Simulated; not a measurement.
All-electron atom: Pu III in [Rn] 5f2.5 6d1.5 7s1 7p1 (fractional occupations, a model configuration). Calculated with a radial shooting solver on a logarithmic mesh with Libxc functionals: scalar-relativistic Kohn-Sham, BLYP, spin-polarised, spherical densities, point nucleus; open shells are filled with parallel spins first (spin-orbit coupling, left out, can overturn this in heavy ions).

Normalised radial functions P(r) = r R(r), r in bohr:

r,6p down
0.001385,0.0043
0.002239,0.0091
0.003589,0.0190
0.005801,0.0388
0.0093,0.0739
0.01503,0.1275
0.02429,0.1771
0.03894,0.1484
0.06293,-0.0453
0.1009,-0.2468
0.163,-0.0066
0.2614,0.3490
0.4224,-0.1954
0.6826,-0.4072
1.094,0.6170
1.769,0.8563
2.836,0.2714
4.582,0.0197
7.346,0.0002
11.87,0.0000

6p down: eigenvalue -47.462 eV, 4 radial nodes at r = 0.0578, 0.164, 0.376, 0.843 bohr, <r> = 1.64 bohr, 90 % of the charge inside 2.34 bohr.

The calculation behind this took 0.35 s (wall time) on one thread (processor not recorded).
